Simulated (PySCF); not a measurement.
**Frontier orbitals and the lowest excitations**

Species: C₄H₅ClN₂Si.
Structure used (GFN2-xTB), in Å, numbered top down from 1:
```xyz
13
C4H5ClN2Si angstrom
N     -2.3425    1.6175   -0.6044
C     -1.8822    0.5708   -0.5987
C     -1.2679   -0.7229   -0.5538
Si     0.0974   -0.7728    0.7987
Cl    -0.7283   -0.5439    2.6213
C      1.2607    0.7178    0.4718
C      1.8544    0.6289   -0.8276
N      2.3118    0.5308   -1.8710
H     -0.8345   -0.9314   -1.5334
H     -2.0414   -1.4674   -0.3588
H      0.8156   -2.0405    0.6957
H      2.0579    0.7620    1.2157
H      0.6945    1.6516    0.5268
```

Method: TDDFT CAM-B3LYP/def2-SVPD, vertical, gas phase, core orbitals frozen in the response (PySCF).

Frontier orbitals with the atoms that hold most of them (Löwdin shares over 4%, at most four atoms; ? is withheld):

```csv
orbital,ε (eV),atoms
LUMO+2,0.82,"Si4 27%, H11 14%, Cl5 14%, C3 8%"
LUMO+1,0.65,"Si4 22%, C7 10%, H11 10%, Cl5 10%"
LUMO,0.55,?
HOMO,-10.51,?
HOMO-1,-10.86,"Cl5 18%, N1 14%, N8 14%, Si4 13%"
HOMO-2,-11.28,"N1 34%, C2 26%, N8 11%, C7 8%"
HOMO-3,-11.34,"N8 36%, C7 27%, N1 11%, C2 9%"
```

Q: Which atoms hold the HOMO, and with what shares?

A: N1 (bonded to C) 14%; N8 (bonded to C) 14%; Cl5 (bonded to Si) 14%; C3 (bonded to C, Si and 2 H) 12%. By element: nitrogen 28%, chlorine 14%, carbon 12% or more.

Q: Which atoms hold the LUMO, and with what shares?

A: Cl5 (bonded to Si) 36%; Si4 (bonded to 2 C, Cl and H) 25%; H11 (bonded to Si) 8%; C6 (bonded to C, Si and 2 H) 6%.

Q: How does S1 compare with the orbital gap of 11.06 eV?

A: S1 is at 7.65 eV (f = 0.0020), 3.41 eV below the gap, made of HOMO→LUMO+5 (17%), HOMO-1→LUMO+6 (15%), HOMO→LUMO+4 (14%). 

Next come S2 at 7.69 eV (f 0.0010), HOMO→LUMO+6 (21%), HOMO-1→LUMO+5 (10%), HOMO-1→LUMO+4 (10%); S3 at 7.73 eV (f 0.047), HOMO→LUMO (40%), HOMO→LUMO+1 (10%), HOMO-1→LUMO (9%); S4 at 7.92 eV (f 0.027), HOMO→LUMO+1 (12%), HOMO→LUMO+3 (8%); S5 at 7.98 eV (f 0.0031), HOMO-3→LUMO (13%), HOMO-3→LUMO+1 (9%).

One conformer stands for the species.

The TDDFT CAM-B3LYP/def2-SVPD run behind this (13 atoms in its input) needed 1.7 min of wall time on one thread of Intel Xeon at 2.5 GHz, with a peak memory of 1 GiB. The host was shared with other jobs.
